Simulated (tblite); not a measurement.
Parent: `[NH2:1][CH2:2][CH2:3][SiH2:4][SiH2:5][F:6]` with H–N1–C2–C3 174° and -66°, N1–C2–C3–Si4 -57°, C2–C3–Si4–Si5 34°, C3–Si4–Si5–F6 174°, C2H10FNSi2.

Computed geometry: GFN2-xTB, gas phase. One conformer each, not checked by frequencies here.

```json
{"coordinate of the parent": "N1–C2", "value": "1.458 Å"}
{"coordinate of the parent": "C2–C3", "value": "1.521 Å"}
{"coordinate of the parent": "C3–Si4", "value": "1.911 Å"}
{"coordinate of the parent": "Si4–Si5", "value": "2.301 Å"}
{"coordinate of the parent": "Si5–F6", "value": "1.634 Å"}
{"coordinate of the parent": "N1–C2–C3", "value": "109.0°"}
{"coordinate of the parent": "C2–C3–Si4", "value": "110.3°"}
{"coordinate of the parent": "C3–Si4–Si5", "value": "107.4°"}
{"coordinate of the parent": "Si4–Si5–F6", "value": "103.9°"}
```

Q: How does the shared frame change in `[CH2:1]=[C:2]([CH3:3])[Si@@H:4]([F:5])[SiH2:6][CH2:7][CH2:8][NH2:9]` with C1–C2–Si4–F5 -144°, C2–Si4–Si6–C7 170°, Si4–Si6–C7–C8 167°, Si6–C7–C8–N9 58°, C7–C8–N9–H -64° and 55°, C5H14FNSi2? Atoms pair as N1 = N9, C2 = C8, C3 = C7, Si4 = Si6, Si5 = Si4, F6 = F5 (parent first).

A: 
| parent | relative | value in the relative | change |
| --- | --- | --- | --- |
| N1–C2 | N9–C8 | 1.449 Å | -0.009 |
| C2–C3 | C8–C7 | 1.536 Å | +0.015 |
| C3–Si4 | C7–Si6 | 1.908 Å | -0.003 |
| Si4–Si5 | Si6–Si4 | 2.304 Å | +0.003 |
| Si5–F6 | Si4–F5 | 1.628 Å | -0.006 |
| N1–C2–C3 | N9–C8–C7 | 115.5° | +6.5 |
| C2–C3–Si4 | C8–C7–Si6 | 114.1° | +3.8 |
| C3–Si4–Si5 | C7–Si6–Si4 | 110.3° | +2.9 |
| Si4–Si5–F6 | Si6–Si4–F5 | 107.7° | +3.8 |

Of the parent's bonds, C2–C3 changes most (+0.015 Å). Bonds of the relative outside the shared frame: C1=C2 1.326, C2–C3 1.499, C2–Si4 1.890 Å. Point group C1 → C1.

Q: How does the shared frame change in `[CH2:1]=[CH:2][C@@H:3]([NH2:4])[CH2:5][SiH2:6][SiH2:7][F:8]` with C1–C2–C3–N4 128°, C2–C3–N4–H 54° and -65°, C2–C3–C5–Si6 -176°, C3–C5–Si6–Si7 52°, C5–Si6–Si7–F8 43°, C4H12FNSi2? Atoms pair as N1 = N4, C2 = C3, C3 = C5, Si4 = Si6, Si5 = Si7, F6 = F8 (parent first).

A: 
```
    parent    relative  value in the relative  change
     N1–C2       N4–C3                1.461 Å  +0.003
     C2–C3       C3–C5                1.529 Å  +0.008
    C3–Si4      C5–Si6                1.909 Å  -0.002
   Si4–Si5     Si6–Si7                2.300 Å  -0.001
    Si5–F6      Si7–F8                1.621 Å  -0.013
  N1–C2–C3    N4–C3–C5                 108.0°    -1.0
 C2–C3–Si4   C3–C5–Si6                 110.0°    -0.3
C3–Si4–Si5  C5–Si6–Si7                 111.9°    +4.5
Si4–Si5–F6  Si6–Si7–F8                 110.6°    +6.7
```

Of the parent's bonds, Si5–F6 changes most (-0.013 Å). Bonds of the relative outside the shared frame: C1=C2 1.320, C2–C3 1.503 Å. Point group C1 → C1.

Timing: 3 timed runs behind this (GFN2-xTB geometry optimisation; inputs of 16 to 23 atoms) took 0.92 to 1.2 s of wall time each, on one thread of Arm Neoverse V1. The hosts were shared, so the times are rough.
